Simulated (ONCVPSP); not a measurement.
**How hard is this iridium (Ir) ONCV potential?**

```
Element                 : Ir
Generator               : ONCVPSP 4.0.1
Type                    : optimised norm-conserving Vanderbilt (ONCV)
Functional              : PBE
Relativity              : scalar-relativistic
Frozen core             : [Kr] 4d10 4f14
Valence charge          : 17
Reference configuration : 5s2 5p6 5d7 6s1.75 6p0.25
Partial waves           : 5s+6s: rc 1.45 bohr, ncon 3, nbas 7, qcut 9 1/bohr, 2 projectors; 5p+6p: rc 2.10 bohr, ncon 4, nbas 7, qcut 7 1/bohr, 2 projectors; 5d: rc 2.10 bohr, ncon 4, nbas 8, qcut 7 1/bohr, 2 projectors, debl 1.8 Ha
Local potential         : polynomial inside 1.15 bohr (lpopt 3, dvloc0 0 Ha)
Core correction         : none
```

For each optimised wave give the share of its norm inside rc, the residual kinetic energy above qcut (Ha) and the cutoffs (Ha) for errors of 10, 1, 0.1 and 0.01 mHa per electron.

| wave | norm inside rc | residual KE | 10 mHa | 1 mHa | 0.1 mHa | 0.01 mHa |
| --- | --- | --- | --- | --- | --- | --- |
| 5s | 0.920 | 1.4e-06 | 23.1 | 28.8 | 33.2 | 37.3 |
| 6s | 0.051 | 5.8e-07 | 18.9 | 26.2 | 31.8 | 36.2 |
| 5p | 0.980 | 5.1e-08 | 11.5 | 14.9 | 17.7 | 20.0 |
| 6p | 0.047 | 6.4e-08 | 7.3 | 10.8 | 13.7 | 16.1 |
| 5d | 0.757 | 1.2e-06 | 13.3 | 17.0 | 19.9 | 22.3 |
| d projector 2 | 0.111 | 1.9e-06 | 12.9 | 16.9 | 20.2 | 22.7 |

The occupied waves need 29 Ha and 33 Ha for 1 and 0.1 mHa. 1 of 4 tests not solved or not reliable.

The ONCVPSP run behind this needed 5 s of wall time on one thread (processor not recorded).
